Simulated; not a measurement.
Effect of the nuclear size on neutral meitnerium, [Rn] 5f14 6d7 7s2. Calculated with a radial shooting solver on a logarithmic mesh with Libxc functionals: Dirac Kohn-Sham, relativistic LDA (MacDonald-Vosko exchange, VWN5 correlation), spin-unpolarised, spherical densities, finite nucleus; open shells are shared between the two j in proportion to 2j + 1; Fermi nuclear charge, rms radius 6.02 fm. The rms radius is varied about that value; shifts are against it.

| rms radius (fm) | total energy shift (eV) | density at nucleus (e/bohr^3) | 1s1/2 shift (meV) | 2s1/2 shift (meV) | 6s1/2 shift (meV) | 6p1/2 shift (meV) | 7s1/2 shift (meV) | 6d5/2 shift (meV) | 7p1/2 (empty) shift (meV) |
|---|---|---|---|---|---|---|---|---|---|
| 5.2852 | -446 | 2.925e+07 | -160000 | -32800 | -149 | -14.2 | -14.0 | 6.21 | 1.13 |
| 5.827 | -118 | 2.69e+07 | -42300 | -8670 | -39.4 | -3.76 | -3.69 | 1.64 | 0.298 |
| 6.0196 | 0 | 2.615e+07 | 0.000 | 0.000 | 0.000 | 0.000 | 0.000 | 0.000 | 0.000 |
| 6.2062 | 115 | 2.547e+07 | 41200 | 8430 | 38.3 | 3.67 | 3.59 | -1.60 | -0.289 |
| 6.6637 | 397 | 2.396e+07 | 143000 | 29200 | 133 | 12.8 | 12.4 | -5.54 | -1.00 |

Slopes of the eigenvalues against <r^2> in GHz/fm^2, as finite differences over the two radii next to the reference (eigenvalue slopes, not the field-shift constants of lines): 1s1/2 4420000, 2s1/2 906000, 6s1/2 4120, 6p1/2 393, 7s1/2 385, 6d5/2 -172, 7p1/2 (empty) -31.1.

Run times: 5 timed runs behind this took 0.3 s of wall time each, on one thread (processor not recorded).
